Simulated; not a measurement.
A set of 12 reactions (ligand exchange), with CCSD(T)/CBS values in kJ/mol:

```csv
reaction,ΔE
`C#CBBC` + `CCS` → `CBSCC` + `BC#C`,-109.5
`P[Se][SiH2][SeH]` + `[NH2][ZnH]` → `P[NH][ZnH]` + `[SeH][SiH2][SeH]`,33.6
`OC[SiH2]Cl` + `O[SiH](O)F` → `O[SiH](F)O[SiH2]Cl` + CH₃OH,-132.5
`[NH2][GeH2][CH2]F` + `N[SiH2]N` → `N[SiH2][NH][GeH2][NH2]` + `CF`,-54.3
`[SiH3][CH](Cl)[AlH][SH]` + NH₃ → `[NH2][AlH][CH]([SiH3])Cl` + H₂S,30.0
`BB(Cl)OC` + HCl → `COB(Cl)Cl` + BH₃,-91.8
`CO[SiH2]F` + `O[SiH3]` → `CO[SiH2]O[SiH3]` + H–F,21.7
`[OH][Mg][O][SiH3]` + `[OH][Cd][Br]` → `[SiH3][O][Cd][Br]` + `[OH][Mg][OH]`,18.4
`[SiH3]BCS[SiH3]` + `C=N` → `C=NB[SiH3]` + `CS[SiH3]`,-124.9
`C=C(Cl)[SeH]` + PH₃ → `P[SeH]` + `C=CCl`,-60.9
`F[C@H]1C[C@@H]1[GeH3]` + H–F → `[F][GeH3]` + `FC1CC1`,-56.9
`C[CH2][Al]([OH])[Cl]` + CH₃OH → `C[O][Al]([OH])[Cl]` + `CC`,-135.4
```

Program: an electronic-structure code. Geometries: PBE0-D4/def2-TZVP. ΔE: electronic, gas phase. CCSD(T)/CBS adds triple-zeta CCSD(T) − MP2 to the extrapolated MP2 energy (def2 sets, frozen cores). This one scheme is used for every species. Functionals use def2-TZVPP. B3LYP here is the variant with VWN-RPA as its local correlation; programs differ in this. Elements past krypton have def2 core potentials. For Br, Cd, Ge, Mg, Se outer-core shells are correlated without core-valence functions, which leaves a few kJ/mol of doubt a bond. Scalar relativity is left out up to krypton. Each species was taken in one conformer, which may not be the lowest. Close contacts that the SMILES don't draw, and that count in the energies: Al···Cl 2.52 Å in `[SiH3][CH](Cl)[AlH][SH]`.

(1) Give the mean, mean absolute and largest difference (level minus CCSD(T)/CBS, kJ/mol) for: PBE-D4, r2SCAN-D4, PBE0-D4, ωB97X-V, PBE, r2SCAN, PBE0, B3LYP, HF/def2-TZVPP, MP2/def2-TZVPP, SCS-MP2/def2-TZVPP, CCSD/def2-TZVPP, CCSD(T)/def2-TZVPP, MP2/CBS(def2). (An estimate is asked.)

The largest T1 diagnostic in the set is 0.017, for `C=NB[SiH3]` (customary mark 0.02).

CCSD(T)/CBS is a level of theory with its own doubt, and the functionals carry their triple-zeta basis error, so these figures describe this set and don't rank the functionals.

Answers

(1) The program gave:
```tsv
level	mean	mean absolute	largest
PBE-D4	3.5	8.3	-21.8
r2SCAN-D4	-1.2	5.3	-19.7
PBE0-D4	1.4	5.3	-12.0
ωB97X-V	-1.3	4.1	-17.4
PBE	3.3	10.4	-26.2
r2SCAN	-1.3	6.0	-21.0
PBE0	1.3	7.0	-16.0
B3LYP	-3.5	9.2	-27.1
HF/def2-TZVPP	-10.1	13.9	-39.8
MP2/def2-TZVPP	-2.3	4.0	-10.5
SCS-MP2/def2-TZVPP	-3.8	5.4	-10.3
CCSD/def2-TZVPP	-2.0	3.7	-8.0
CCSD(T)/def2-TZVPP	-1.1	2.2	5.6
MP2/CBS(def2)	-1.3	3.8	-10.5
```

Wall-clock times of runs on species here (2 to 14 atoms): PBE-D4/def2-TZVPP single point (46 runs), 0.2 to 16 s each on 2 to 4 threads, plus one NVIDIA H100 GPU for one of the runs; r2SCAN-D4/def2-TZVPP single point (46 runs), 0.45 to 18 s each on 2 to 4 threads, plus one NVIDIA H100 GPU for one of the runs; PBE0-D4/def2-TZVP relaxation (46 runs), 0.6 s to 3.4 min each on 2 to 4 threads, plus one NVIDIA H100 GPU for one of the runs; PBE0-D4/def2-TZVP vibrational analysis (39 runs), 1.2 s to 7.7 min each on 2 to 4 threads. They ran on various AMD EPYC, Arm Neoverse and Intel Xeon processors (where recorded). Some hosts and some GPUs were shared, and the program was a development build.
